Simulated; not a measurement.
The indium ion In20+, 29 electrons, occupied as [Ar] 3d10 4s1.

Calculated with a radial shooting solver on a logarithmic mesh with Libxc functionals: scalar-relativistic Kohn-Sham, PBE, spin-polarised, spherical densities, finite nucleus; open shells are filled with parallel spins first (spin-orbit coupling, left out, can overturn this in heavy ions); Fermi nuclear charge, rms radius 4.6156 fm.

Energy parts (Ry):
| part | energy |
|---|---|
| total | -11425.67047 |
| kinetic | 11921.81449 |
| electron-nucleus | -26345.58726 |
| Hartree | 3279.28404 |
| exchange-correlation | -281.18175 |

Orbitals (lengths in bohr, moments of r in powers of bohr; r(max) is where P^2 peaks):
1s up: occ. 1; eigenvalue (Ry) -2082.428; r(max) 0.01922; <r^2> 0.001194; <1/r> 51.86; <r> 0.02971
1s down: occ. 1; eigenvalue (Ry) -2082.394; r(max) 0.01922; <r^2> 0.001194; <1/r> 51.86; <r> 0.02971
2s up: occ. 1; eigenvalue (Ry) -347.0805; r(max) 0.1085; <r^2> 0.01941; <1/r> 11.83; <r> 0.1283
2s down: occ. 1; eigenvalue (Ry) -347.0566; r(max) 0.1085; <r^2> 0.01941; <1/r> 11.83; <r> 0.1283
2p up: occ. 3; eigenvalue (Ry) -315.9607; r(max) 0.08683; <r^2> 0.01530; <1/r> 11.39; <r> 0.1120
2p down: occ. 3; eigenvalue (Ry) -315.9363; r(max) 0.08684; <r^2> 0.01530; <1/r> 11.39; <r> 0.1120
3s up: occ. 1; eigenvalue (Ry) -97.51309; r(max) 0.3133; <r^2> 0.1351; <1/r> 4.241; <r> 0.3441
3s down: occ. 1; eigenvalue (Ry) -97.45855; r(max) 0.3134; <r^2> 0.1350; <1/r> 4.243; <r> 0.3439
3p up: occ. 3; eigenvalue (Ry) -87.28282; r(max) 0.3061; <r^2> 0.1348; <1/r> 4.049; <r> 0.3412
3p down: occ. 3; eigenvalue (Ry) -87.22645; r(max) 0.3061; <r^2> 0.1346; <1/r> 4.052; <r> 0.3410
3d up: occ. 5; eigenvalue (Ry) -71.59208; r(max) 0.2544; <r^2> 0.1175; <1/r> 3.834; <r> 0.3156
3d down: occ. 5; eigenvalue (Ry) -71.54050; r(max) 0.2543; <r^2> 0.1172; <1/r> 3.837; <r> 0.3152
4s up: occ. 1; eigenvalue (Ry) -42.81830; r(max) 0.7082; <r^2> 0.5997; <1/r> 1.941; <r> 0.7313
4s down: occ. 0; eigenvalue (Ry) -42.52408; r(max) 0.7073; <r^2> 0.5966; <1/r> 1.946; <r> 0.7295

The highest occupied level is 4s up at -582.57 eV. Spin moment in Bohr magnetons: 1. The electron density at the nucleus is 1.795e+05 e/bohr^3 (large components only). For comparison, the ionisation energy in NIST's Atomic Spectra Database is 593.4 eV (semi-empirical). In exact Kohn-Sham theory the highest level is minus the ionisation energy, but local and semilocal functionals leave it too shallow, through self-interaction and a potential that decays too fast; potentials with the right tail come closer.

Run time: the calculation behind this needed 0.13 s of wall time on one thread (processor not recorded).
